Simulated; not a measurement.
Reaction (substitution at a C–B bond): `CCBNC` + `N#CO` → `CCOC#N` + `BNC`

Program: an electronic-structure code. Geometries: PBE0-D4/def2-TZVP. ΔE: electronic, gas phase. CCSD(T)/CBS is the MP2 limit (def2-TZVPP, def2-QZVPP) plus CCSD(T) − MP2 in def2-TZVPP, frozen cores. This one scheme is used for every species. DFT in def2-TZVPP. Each species was taken in one conformer, which may not be the lowest.

`CCBNC`:

Cartesian coordinates in Å:
```
C -1.859 0.892 -0.344
C -0.630 1.402 0.398
B 0.614 0.442 0.462
N 0.608 -0.813 -0.133
C 1.683 -1.776 -0.142
H -2.249 -0.025 0.109
H -2.674 1.620 -0.343
H -1.631 0.669 -1.392
H -0.898 1.670 1.429
H -0.294 2.352 -0.040
H 1.619 0.773 1.037
H -0.220 -1.119 -0.622
H 2.530 -1.368 0.408
H 1.387 -2.717 0.333
H 2.014 -2.003 -1.161
```

`N#CO`:

```xyz
4

N    -1.544   -0.405   -0.255
C    -0.415   -0.246   -0.086
O     0.858   -0.136    0.095
H     1.100    0.787    0.247
```

`CCOC#N`:

Cartesian coordinates in Å:
```
C -0.041 0.333 1.077
C -0.780 -0.087 -0.162
O -0.061 0.295 -1.373
C 1.063 -0.292 -1.543
N 2.081 -0.808 -1.724
H -0.620 0.045 1.957
H 0.104 1.414 1.098
H 0.933 -0.156 1.139
H -0.943 -1.167 -0.201
H -1.736 0.422 -0.268
```

`BNC`:

```xyz
9

B    -0.832    0.121    1.130
N    -0.474   -0.133   -0.182
C     0.846   -0.028   -0.758
H     0.015    0.468    1.905
H    -1.977   -0.013    1.453
H    -1.184   -0.425   -0.836
H     1.545    0.290    0.015
H     1.188   -0.987   -1.158
H     0.873    0.707   -1.569
```

```json
{"level": "r2SCAN", "ΔE (kJ/mol)": "55.1"}
{"level": "HF/CBS(def2)", "ΔE (kJ/mol)": "41.1"}
```

**Question.** What does CCSD(T)/CBS give? (An estimate is asked.)

**Answer.** The calculation gave: +57.5 kJ/mol. The listed levels differ from it by -2.4, -16.4 kJ/mol.

Largest T1 diagnostic among the species: 0.014.

In def2-TZVPP, CCSD(T) changes the Hartree–Fock value by +14.3 kJ/mol (the triples alone add −0.3 kJ/mol) and MP2 changes it by +17.8 kJ/mol.

CCSD(T)/CBS has its own doubt, a few kJ/mol and more with outer-core shells, so smaller differences from it don't rank the levels.

Wall times of runs on species here (4 to 15 atoms): PBE0-D4/def2-TZVPP single point (4 runs), 0.85 to 3.1 s each on 2 to 4 threads; MP2/def2-QZVPP single point (3 runs), 4.6 to 32 s each on 2 to 4 threads; PBE0-D4/def2-TZVP relaxation (4 runs), 4.7 to 23 s each on 2 to 4 threads; CCSD(T)/def2-QZVPP single point, 18 s on one NVIDIA H100 GPU, with 2 threads; CCSD(T)/def2-TZVPP single point (4 runs), 6.6 s to 14 min each on 2 to 4 threads; PBE0-D4/def2-TZVP vibrational analysis (3 runs), 22 to 64 s each on 2 to 4 threads. They ran on various AMD EPYC and Arm Neoverse processors. The hosts and some GPUs were shared with other jobs. The program was a development build.
